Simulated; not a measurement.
Reaction (substitution at a C–F bond): `OCF` + `NBO` → `OBNCO` + H–F

Calculated with an electronic-structure code (gas phase, PBE0-D4/def2-TZVP geometries, no zero-point term in ΔE). CCSD(T)/CBS adds triple-zeta CCSD(T) − MP2 to the extrapolated MP2 energy (def2 sets, frozen cores). This one scheme is used for every species. DFT in def2-TZVPP. B3LYP here is the variant with VWN-RPA as its local correlation; programs differ in this. One conformer a species, not always the lowest.

| level | ΔE (kcal/mol) | difference from CCSD(T)/CBS |
| --- | --- | --- |
| PBE-D4 | 1.6 | 2.1 |
| r2SCAN-D4 | 2.8 | 3.3 |
| PBE0-D4 | 1.1 | 1.6 |
| B3LYP-D4 | 2.4 | 2.9 |
| ωB97X-V | 2.5 | 3.0 |
| ωB97M-V | 2.1 | 2.6 |
| B2PLYP | 2.4 | 2.9 |
| PBE | 2.7 | 3.2 |
| r2SCAN | 3.1 | 3.6 |
| PBE0 | 2.1 | 2.6 |
| B3LYP | 4.0 | 4.5 |
| HF/def2-TZVPP | 5.4 | 5.9 |
| MP2/def2-TZVPP | -1.2 | -0.7 |
| SCS-MP2/def2-TZVPP | 0.4 | 0.9 |
| CCSD/def2-TZVPP | 0.7 | 1.2 |
| CCSD(T)/def2-TZVPP | 0.2 | 0.7 |
| HF/def2-QZVPP | 5.3 | 5.8 |
| MP2/def2-QZVPP | -1.6 | -1.1 |
| SCS-MP2/def2-QZVPP | -0.1 | 0.4 |
| HF/CBS(def2) | 5.3 | 5.8 |
| MP2/CBS(def2) | -1.8 | -1.3 |
| CCSD/CBS(def2) | 0.0 | 0.5 |
| CCSD(T)/CBS | -0.5 | 0 |

Largest T1 diagnostic among the species: 0.012.

In def2-TZVPP, CCSD(T) changes the Hartree–Fock value by −5.2 kcal/mol (the triples alone add −0.5 kcal/mol) and MP2 changes it by −6.5 kcal/mol. The D4 term adds −1.7 kcal/mol with B3LYP and −0.9 kcal/mol with PBE0; it sums over pairs of atoms, weighted by their polarisabilities, and B3LYP, whose exchange is more repulsive, gets the larger term.

CCSD(T)/CBS has its own doubt, a few kJ/mol and more with outer-core shells, so smaller differences from it don't rank the levels.

Wall-clock times of runs on species here (2 to 11 atoms): PBE-D4/def2-TZVPP single point (4 runs), 0.2 to 2.8 s each; B97M-V/def2-TZVPP single point (3 runs), 0.45 to 3.8 s each; MP2/def2-QZVPP single point, 4.3 s; PBE0-D4/def2-TZVP vibrational analysis (3 runs), 1.2 to 62 s each. They ran on 2 threads of AMD EPYC 7R13 (where recorded). Some hosts were shared, so the times are rough. The program was a development build.
